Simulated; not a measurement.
The numbers below are computed, except where a source is named.
All-electron atom: Rn36+ in [Kr] 4d10 4f4 (the NIST ground configuration). Code: a radial shooting solver on a logarithmic mesh with Libxc functionals. Model: non-relativistic Kohn-Sham, TPSS, spin-polarised, spherical densities, point nucleus; open shells are filled with parallel spins first (spin-orbit coupling, left out, can overturn this in heavy ions); meta-GGA in the generalised Kohn-Sham scheme; relativity is left out, which matters for an element this heavy.

Radial electron density D(r) = 4 pi r^2 rho(r):

```
   r/bohr * D(r) (the largest magnitude, 158, reaches the edge; | marks zero)
  0.00144 |  *
  0.00165 |   *
 0.001875 |    *
 0.002131 |     *
 0.002422 |       *
 0.002753 |        *
 0.003129 |          *
 0.003585 |             *
 0.004074 |               *
  0.00463 |                  *
 0.005263 |                     *
 0.005981 |                         *
 0.006853 |                            *
 0.007788 |                               *
 0.008852 |                                  *
  0.01006 |                                    *
  0.01143 |                                     *
   0.0131 |                                      *
  0.01489 |                                     *
  0.01692 |                                    *
  0.01923 |                                   *
  0.02186 |                                   *
  0.02504 |                                   *
  0.02846 |                                     *
  0.03235 |                                        *
  0.03677 |                                             *
  0.04179 |                                                 *
   0.0475 |                                                     *
  0.05441 |                                                      *
  0.06185 |                                                     *
  0.07029 |                                                  *
  0.07989 |                                               *
   0.0908 |                                             *
    0.104 |                                              *
   0.1182 |                                                 *
   0.1344 |                                                  *
   0.1527 |                                                *
   0.1736 |                                         *
   0.1989 |                                *
    0.226 |                          *
   0.2569 |                         *
    0.292 |                          *
   0.3318 |                            *
   0.3802 |                          *
   0.4321 |                    *
   0.4911 |            *
   0.5582 |      *
   0.6344 |  *
    0.721 |*
    0.826 *
   0.9388 *
    1.067 *
    1.213 *
```

D(r) has 4 maxima, at r = 0.0132, 0.0544, 0.133, 0.332 bohr, and minima at 0.0226, 0.0915, 0.253 bohr, inside which lie 1.92, 11.52, 30.03 electrons.

Timing: the calculation behind this took 0.22 s on one thread (processor not recorded).
